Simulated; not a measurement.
A made-up structure of C₂H₆BO (charge +1), closed shell:

```csv
atom,x (Å),y (Å),z (Å)
B1,-0.4015,1.2544,-0.6907
C2,0.6082,-0.4424,1.2795
C3,-0.0327,-1.0758,0.1436
O4,-0.5471,-0.2836,-0.7779
H5,-0.8949,2.0085,-1.4562
H6,0.2590,1.7426,0.2093
H7,-1.0189,-0.7275,-1.4999
H8,-0.0310,-2.1510,0.2666
H9,0.6443,0.5950,1.0646
H10,1.5476,-0.8465,1.5584
```

It is relaxed with PBE-D4/def2-SVP and then PBE0-D4/def2-TZVP. Atoms count as bonded within 1.22 times the sum of their covalent radii (H–H: 0.88 Å). The end point is not checked to be a true minimum.

(1) Does its bonding change? (A judgement: the text doesn't fix the answer.)

Results:

(1) Computed: No: no bond forms or breaks.

Where it ends: The first stage lowers the energy by 2.57 eV in 18 steps. It ends as C₂H₆BO ([BH2][OH][CH][CH2]), total charge +1:
```
10
angstrom
B -0.3766 1.2850 -1.0053
C 0.6692 -0.5659 1.3564
C 0.2885 -0.9337 0.1623
O -0.6174 -0.0552 -0.5909
H -1.2770 1.7693 -1.5973
H 0.6778 1.7140 -0.6986
H -1.4625 -0.4728 -0.8337
H 0.5363 -1.8048 -0.4258
H 0.3356 0.3455 1.8379
H 1.3591 -1.2074 1.8922
```

Labels in which every atom is bracketed show which atoms are joined, not bond orders.

For scale, one of the runs: PBE0-D4/def2-TZVP relaxation, 160 basis functions, launched by `dft run in.yaml --threads 2 --pin off --events-out ev --progress --plain --max-ram 4352MiB`. The run took about 38 s on 2 CPU threads of an Arm Neoverse V2 (shared host).
